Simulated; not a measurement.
Task: The mean radii <r> (bohr) of the occupied orbitals of an atom or ion are listed with their occupations. All-electron calculation, scalar-relativistic Kohn-Sham, LB94 model potential, spin-polarised, spherical densities, finite nucleus; Fermi nuclear charge, rms radius of each element as measured or else 0.836 A^(1/3) + 0.57 fm. Program: a radial shooting solver on a logarithmic mesh with Libxc functionals.

| orbital | occ. | <r> |
|---|---|---|
| 1s up | 1 | 0.01279 |
| 1s down | 1 | 0.01279 |
| 2s up | 1 | 0.05363 |
| 2s down | 1 | 0.05363 |
| 2p up | 3 | 0.05056 |
| 2p down | 3 | 0.05056 |
| 3s up | 1 | 0.1385 |
| 3s down | 1 | 0.1385 |
| 3p up | 3 | 0.1436 |
| 3p down | 3 | 0.1436 |
| 3d up | 5 | 0.1309 |
| 3d down | 5 | 0.1309 |
| 4s up | 1 | 0.2988 |
| 4s down | 1 | 0.2988 |
| 4p up | 3 | 0.3234 |
| 4p down | 3 | 0.3234 |
| 4d up | 5 | 0.3343 |
| 4d down | 5 | 0.3343 |
| 4f up | 7 | 0.3255 |
| 4f down | 7 | 0.3255 |
| 5s up | 1 | 0.6058 |
| 5s down | 1 | 0.6058 |
| 5p up | 3 | 0.6793 |
| 5p down | 3 | 0.6795 |
| 5d up | 5 | 0.7699 |
| 5d down | 5 | 0.7702 |
| 6s down | 1 | 1.163 |
| 6s up | 1 | 1.165 |
| 5f up | 1 | 0.9299 |
| 6p up | 1 | 1.313 |

Name the element and its charge. Open shells, if any, are filled with parallel spins first.

Result: Z = 96, curium, charge +14: Cm14+ in [Hg] 5f1 6p1. The 1s radius gives Z: for a bare nucleus <r> = (2 gamma + 1)/(2Z) with gamma = sqrt(1 - (Z/c)^2), 0.01264 bohr for Z = 96, and screening makes it slightly larger (0.01279 here). The occupations add up to 82, and the charge is Z minus that.

Timing: the calculation behind this took 0.3 s (wall time) on one thread (processor not recorded).
